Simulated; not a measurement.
Born–Oppenheimer molecular dynamics of C2H7ClGaN (12 atoms, charge 0, multiplicity 1). It starts at the highest image of a converged band. Of that band: The profile has 2 maxima (images 2, 4) with wells between them (image 3): this band takes more than one step, which may be the mechanism or a detour left from its start path. Neighbouring images differ by up to 2.7 eV, so the band resolves the path poorly. A vibrational analysis at the climbing image gives one clearly imaginary mode, 1493i cm⁻¹: a first-order saddle point.

Method: RKS PBE0-D4/def2-SVP.

| Quantity | Value |
| --- | --- |
| ensemble | NVE (velocity Verlet) |
| time step | 0.5 fs |
| steps asked | 200 |
| starting velocities drawn for | 100 K |
| seed | 2833 |

Frames 1 fs apart, positions in Å, forces in eV/Å.

Velocities at 55 fs (Å/ps):

```
Ga 2.50 1.40 -6.17
N 7.27 -14.45 9.92
C 1.81 1.08 -0.38
C -13.46 -10.16 9.47
H -44.89 16.54 37.72
Cl -0.67 7.47 1.54
H -18.80 -26.50 5.13
H 9.61 27.48 14.64
H 15.89 -6.78 -1.49
H -21.41 -2.23 -9.42
H -28.47 -42.91 56.57
H -23.37 -16.04 23.23
```

```xyz
12
Properties=species:S:1:pos:R:3:forces:R:3 time_fs=55 energy_less_start_eV=-1.367 T=1159
Ga -0.778 0.247 0.926 -0.71 -0.34 0.90
N 0.701 -0.836 0.558 -0.58 0.90 -0.29
C 0.585 -1.236 -0.837 0.70 0.08 -0.20
C -1.176 2.161 0.525 2.77 1.41 -2.16
H -0.447 2.232 -0.541 -2.59 0.02 2.48
Cl -2.217 -1.247 1.816 0.23 0.80 -0.20
H 0.719 -1.651 1.163 0.00 -0.01 0.09
H 0.068 -0.475 -1.442 -0.11 0.15 -0.09
H 1.571 -1.340 -1.322 0.13 -0.10 -0.01
H 0.048 -2.175 -1.000 -0.27 -0.29 -0.01
H -2.170 2.692 0.472 0.43 -1.29 -0.62
H -0.625 2.974 1.099 0.00 -1.33 0.11
12
Properties=species:S:1:pos:R:3:forces:R:3 time_fs=56 energy_less_start_eV=-1.579 T=1321
Ga -0.775 0.248 0.920 -0.57 -0.60 1.01
N 0.708 -0.851 0.568 -0.70 0.72 -0.28
C 0.587 -1.235 -0.838 0.71 -0.19 -0.28
C -1.188 2.152 0.533 2.48 1.29 -1.70
H -0.504 2.249 -0.492 -2.30 0.01 1.95
Cl -2.217 -1.239 1.818 0.23 0.79 -0.22
H 0.700 -1.677 1.168 0.00 0.23 -0.09
H 0.077 -0.447 -1.427 0.02 -0.07 -0.03
H 1.587 -1.347 -1.324 -0.29 -0.07 0.13
H 0.025 -2.178 -1.009 0.03 0.20 0.02
H -2.197 2.643 0.525 0.33 -1.13 -0.70
H -0.648 2.952 1.123 0.08 -1.18 0.19
12
Properties=species:S:1:pos:R:3:forces:R:3 time_fs=57 energy_less_start_eV=-1.802 T=1491
Ga -0.773 0.249 0.914 -0.43 -0.87 1.09
N 0.715 -0.864 0.578 -0.83 0.57 -0.29
C 0.590 -1.234 -0.839 0.62 -0.36 -0.31
C -1.199 2.143 0.541 1.66 0.86 -0.62
H -0.582 2.266 -0.425 -1.49 0.11 0.63
Cl -2.218 -1.232 1.819 0.23 0.77 -0.22
H 0.681 -1.701 1.173 0.01 0.43 -0.24
H 0.087 -0.420 -1.413 0.15 -0.29 0.02
H 1.600 -1.355 -1.324 -0.60 -0.05 0.22
H 0.003 -2.179 -1.018 0.30 0.61 0.06
H -2.220 2.583 0.572 0.16 -0.91 -0.71
H -0.671 2.918 1.148 0.21 -0.88 0.38
12
Properties=species:S:1:pos:R:3:forces:R:3 time_fs=58 energy_less_start_eV=-1.846 T=1523
Ga -0.771 0.251 0.908 -0.27 -1.13 1.13
N 0.721 -0.877 0.587 -0.94 0.53 -0.38
C 0.593 -1.234 -0.840 0.48 -0.39 -0.21
C -1.208 2.135 0.548 0.05 0.08 1.67
H -0.675 2.284 -0.352 0.09 0.47 -2.00
Cl -2.218 -1.224 1.821 0.22 0.76 -0.23
H 0.662 -1.722 1.175 0.03 0.50 -0.30
H 0.098 -0.395 -1.399 0.25 -0.47 0.05
H 1.608 -1.364 -1.322 -0.74 -0.03 0.24
H -0.016 -2.175 -1.027 0.48 0.84 0.07
H -2.242 2.514 0.612 -0.01 -0.68 -0.64
H -0.691 2.876 1.178 0.36 -0.48 0.61
12
Properties=species:S:1:pos:R:3:forces:R:3 time_fs=59 energy_less_start_eV=-1.656 T=1382
Ga -0.768 0.252 0.902 -0.09 -1.37 1.10
N 0.726 -0.890 0.596 -1.03 0.64 -0.56
C 0.596 -1.233 -0.841 0.31 -0.28 0.00
C -1.217 2.127 0.556 -1.77 -1.02 4.68
H -0.766 2.307 -0.299 1.84 1.19 -5.29
Cl -2.219 -1.215 1.822 0.22 0.75 -0.23
H 0.644 -1.737 1.174 0.04 0.43 -0.25
H 0.111 -0.375 -1.385 0.30 -0.56 0.02
H 1.608 -1.372 -1.318 -0.67 -0.03 0.19
H -0.030 -2.162 -1.035 0.53 0.86 0.06
H -2.264 2.440 0.646 -0.14 -0.47 -0.50
H -0.708 2.830 1.213 0.47 -0.12 0.77
12
Properties=species:S:1:pos:R:3:forces:R:3 time_fs=60 energy_less_start_eV=-1.659 T=1387
Ga -0.766 0.253 0.897 0.09 -1.60 1.02
N 0.731 -0.903 0.605 -1.10 0.86 -0.80
C 0.600 -1.233 -0.842 0.15 -0.07 0.34
C -1.228 2.119 0.568 -1.99 -1.65 5.20
H -0.841 2.341 -0.296 2.03 1.55 -5.91
Cl -2.219 -1.207 1.823 0.20 0.74 -0.22
H 0.625 -1.748 1.172 0.03 0.23 -0.12
H 0.127 -0.360 -1.370 0.30 -0.54 -0.05
H 1.603 -1.381 -1.312 -0.41 -0.05 0.06
H -0.040 -2.142 -1.042 0.44 0.67 0.03
H -2.288 2.360 0.675 -0.21 -0.28 -0.31
H -0.721 2.782 1.255 0.47 0.13 0.76
12
Properties=species:S:1:pos:R:3:forces:R:3 time_fs=61 energy_less_start_eV=-1.967 T=1617
Ga -0.764 0.253 0.892 0.28 -1.85 0.94
N 0.735 -0.915 0.613 -1.13 1.14 -1.04
C 0.604 -1.233 -0.843 0.04 0.23 0.76
C -1.240 2.109 0.584 -0.74 -1.04 2.16
H -0.898 2.389 -0.346 0.76 0.87 -2.74
Cl -2.220 -1.198 1.824 0.19 0.73 -0.22
H 0.608 -1.758 1.168 0.01 -0.01 0.04
H 0.146 -0.351 -1.356 0.25 -0.41 -0.16
H 1.593 -1.391 -1.305 -0.03 -0.10 -0.10
H -0.046 -2.115 -1.050 0.21 0.30 -0.03
H -2.313 2.278 0.702 -0.17 -0.12 -0.13
H -0.729 2.736 1.305 0.34 0.25 0.52
12
Properties=species:S:1:pos:R:3:forces:R:3 time_fs=62 energy_less_start_eV=-2.045 T=1677
Ga -0.761 0.254 0.886 0.47 -2.08 0.85
N 0.738 -0.926 0.621 -1.15 1.35 -1.24
C 0.608 -1.233 -0.843 0.02 0.55 1.19
C -1.252 2.098 0.601 0.14 0.04 -0.92
H -0.947 2.445 -0.422 -0.20 -0.15 0.73
Cl -2.220 -1.190 1.825 0.17 0.71 -0.21
H 0.590 -1.767 1.164 -0.02 -0.20 0.16
H 0.168 -0.345 -1.343 0.16 -0.19 -0.29
H 1.583 -1.401 -1.300 0.37 -0.16 -0.26
H -0.050 -2.085 -1.057 -0.09 -0.15 -0.10
H -2.340 2.195 0.726 0.05 0.05 -0.02
H -0.734 2.691 1.359 0.09 0.24 0.11
12
Properties=species:S:1:pos:R:3:forces:R:3 time_fs=63 energy_less_start_eV=-1.808 T=1497
Ga -0.759 0.254 0.881 0.64 -2.30 0.78
N 0.740 -0.936 0.627 -1.18 1.41 -1.32
C 0.612 -1.232 -0.842 0.13 0.76 1.51
C -1.264 2.087 0.618 0.28 0.83 -2.42
H -0.997 2.500 -0.492 -0.49 -0.87 2.74
Cl -2.220 -1.181 1.827 0.15 0.69 -0.20
H 0.572 -1.778 1.162 -0.03 -0.24 0.18
H 0.190 -0.341 -1.333 0.07 0.06 -0.41
H 1.577 -1.413 -1.297 0.65 -0.20 -0.35
H -0.054 -2.057 -1.066 -0.39 -0.56 -0.17
H -2.366 2.112 0.751 0.39 0.24 0.03
H -0.738 2.649 1.415 -0.23 0.19 -0.37
12
Properties=species:S:1:pos:R:3:forces:R:3 time_fs=64 energy_less_start_eV=-1.496 T=1258
Ga -0.757 0.253 0.876 0.80 -2.48 0.71
N 0.742 -0.945 0.633 -1.22 1.30 -1.28
C 0.616 -1.231 -0.840 0.31 0.75 1.61
C -1.277 2.077 0.633 0.05 1.24 -2.83
H -1.052 2.547 -0.537 -0.44 -1.26 3.64
Cl -2.220 -1.171 1.827 0.13 0.67 -0.19
H 0.554 -1.791 1.161 0.00 -0.11 0.10
H 0.214 -0.336 -1.327 0.01 0.27 -0.48
H 1.577 -1.427 -1.297 0.67 -0.22 -0.32
H -0.062 -2.034 -1.076 -0.54 -0.75 -0.20
H -2.388 2.031 0.776 0.73 0.44 0.05
H -0.745 2.609 1.467 -0.51 0.15 -0.80
12
Properties=species:S:1:pos:R:3:forces:R:3 time_fs=65 energy_less_start_eV=-1.293 T=1102
Ga -0.754 0.253 0.871 0.92 -2.60 0.65
N 0.742 -0.953 0.638 -1.28 1.08 -1.18
C 0.620 -1.229 -0.837 0.45 0.51 1.43
C -1.289 2.068 0.646 -0.26 1.36 -2.79
H -1.111 2.582 -0.547 -0.27 -1.45 3.94
Cl -2.220 -1.162 1.829 0.11 0.65 -0.18
H 0.536 -1.806 1.162 0.06 0.12 -0.05
H 0.238 -0.329 -1.326 0.01 0.36 -0.48
H 1.583 -1.443 -1.300 0.45 -0.18 -0.17
H -0.076 -2.018 -1.087 -0.45 -0.66 -0.14
H -2.404 1.955 0.801 0.95 0.64 0.05
H -0.756 2.571 1.511 -0.70 0.17 -1.08
12
Properties=species:S:1:pos:R:3:forces:R:3 time_fs=66 energy_less_start_eV=-1.268 T=1082
Ga -0.751 0.252 0.867 1.01 -2.67 0.60
N 0.742 -0.961 0.642 -1.33 0.87 -1.07
C 0.625 -1.227 -0.832 0.48 0.16 1.01
C -1.302 2.060 0.657 -0.54 1.29 -2.60
H -1.173 2.603 -0.520 -0.06 -1.51 3.89
Cl -2.221 -1.152 1.829 0.09 0.62 -0.17
H 0.518 -1.819 1.162 0.13 0.33 -0.18
H 0.262 -0.319 -1.329 0.05 0.30 -0.38
H 1.593 -1.461 -1.305 0.09 -0.10 0.05
H -0.093 -2.008 -1.101 -0.15 -0.34 -0.02
H -2.411 1.885 0.827 0.99 0.80 0.05
H -0.774 2.534 1.545 -0.75 0.26 -1.18
```

Of the whole run (100 fs, mean temperature of the second half 1174 K): The conserved energy stayed within 0.69 meV per atom of its start (net change 0.11 meV per atom), so the integration is sound. The kinetic energy rose, since the run started high on the potential surface and went downhill. A run of 0.1 ps of so small a system gives no equilibrium averages. The orbitals stay closed-shell, which can raise the energy where a bond breaks towards radicals; this wasn't checked here.

The run took 14 min on 4 threads of Arm Neoverse N1, on a shared host, peak memory 0.36 GiB.
